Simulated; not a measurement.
All-electron atom: neutral francium in [Rn] 7s1. Calculated with a radial shooting solver on a logarithmic mesh with Libxc functionals: Dirac Kohn-Sham, LDA (Slater exchange, Perdew-Wang correlation), spin-unpolarised, spherical densities, point nucleus.

Radial electron density D(r) = 4 pi r^2 rho(r):

r (bohr),D(r) (e/bohr)
0.001307,24.73
0.001814,37.56
0.002518,55.11
0.003496,77.11
0.004853,101.1
0.006736,121.6
0.009352,131.1
0.01298,126.0
0.01802,116.2
0.02502,122.9
0.03473,151.6
0.04821,165.3
0.06692,141.4
0.0929,138.0
0.129,158.7
0.179,117.6
0.2485,96.71
0.345,108.3
0.4789,61.09
0.6648,34.45
0.9229,25.05
1.281,12.08
1.779,6.602
2.469,3.275
3.427,1.028
4.758,0.3362
6.605,0.1396
9.169,0.03183
12.73,0.002455

D(r) has 4 maxima, at r = 0.00973, 0.0456, 0.127, 0.318 bohr, and minima at 0.0195, 0.0804, 0.228 bohr, inside which lie 2.05, 10.93, 30.10 electrons.

Time and hardware: the calculation behind this took 0.26 s of wall time on one thread (processor not recorded).
